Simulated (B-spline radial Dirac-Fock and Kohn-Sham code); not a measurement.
## Np⁵⁺: M5-N67N67 lines in intermediate coupling

System: Np⁵⁺, configuration [Rn] 7s2 (not the ground configuration).

Method: relaxed Dirac-Fock hole states (ΔSCF) with Breit and QED corrections and a finite nucleus. Computed with a B-spline atomic structure program. The two-hole levels come from diagonalising the Coulomb interaction among the jj configurations; intensities are independent-particle Coulomb rates. Kinetic energies are from the vacuum level. No correlation.

```tsv
kinetic energy (eV)	J	leading jj holes (weight)	leading LS term (weight)	intensity (%)
2689.2	0	N6N6 (0.93)	¹S0 (0.70)	0.3
2701.6	2	N6N6 (0.92)	¹D2 (0.48)	1.0
2706.8	4	N6N6 (0.99)	³H4 (0.66)	0.7
2708.7	1	N6N7 (1.00)	³P1 (1.00)	0.3
2710.3	6	N6N7 (0.97)	¹I6 (0.96)	43.2
2712.0	2	N6N7 (0.88)	³P2 (0.57)	1.3
2714.6	0	N7N7 (0.93)	³P0 (0.70)	0.5
2717.0	3	N6N7 (1.00)	³F3 (1.00)	2.7
2717.4	4	N6N7 (0.99)	³F4 (0.36)	6.6
2719.3	5	N6N7 (1.00)	³H5 (1.00)	9.2
2723.3	2	N7N7 (0.95)	¹D2 (0.52)	3.6
2728.6	4	N7N7 (1.00)	³F4 (0.60)	9.2
2730.1	6	N7N7 (0.97)	³H6 (0.96)	21.4
```

The strongest line, by its leading LS label ¹I6, lies at 2710.3 eV. The mean weight of the leading component is 0.96 in jj and 0.73 in LS coupling, so jj labels describe these levels better.
